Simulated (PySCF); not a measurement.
## Np⁴⁸⁺: ionisation energy

Np⁴⁸⁺ [Kr] 4d9 [4d3/2^4 4d5/2^5, M_J = 5/2] → Np⁴⁹⁺ [Kr] 4d8 [4d3/2^4 4d5/2^4, M_J = 4], as a difference of total energies. Computed with PySCF 2.14 in an uncontracted even-tempered set (16 s from 6.8 bohr⁻², ratio 2.8; 14 p from 8.9 bohr⁻², ratio 2.8; 9 d from 8.9 bohr⁻², ratio 2.8; 3 f from 39 bohr⁻², ratio 3), with the two-component X2C-1e Hamiltonian. Correlated levels: [Ar] 3d10 frozen; the 90 highest virtual spinors dropped. "Screened" scales the spin-orbit matrix elements by Boettger's factors to mimic the two-electron term; Breit and QED terms are absent.

| method | ionisation energy (eV) |
| --- | --- |
| GHF (spin-free) | 2767.5 |
| GMP2 (spin-free) | 2768.0 |
| GHF (screened spin-orbit) | 2743.7 |
| GMP2 (screened spin-orbit) | 2744.1 |

Breit and QED terms and the two-electron picture change are absent.

The spin-free rows relax to the high-spin LS determinant and lack the spin-orbit shift.

The labels give the starting determinants; with spin-orbit coupling the two ends relaxed to ⟨J²⟩ = 8.75, ⟨L²⟩ = 6.25, ⟨S²⟩ = 1.00 and ⟨J²⟩ = 20.00, ⟨L²⟩ = 13.48, ⟨S²⟩ = 1.94.

For comparison: 2745 ± 4 eV (theoretical estimate listed by NIST; NIST Atomic Spectra Database, ionization energies).
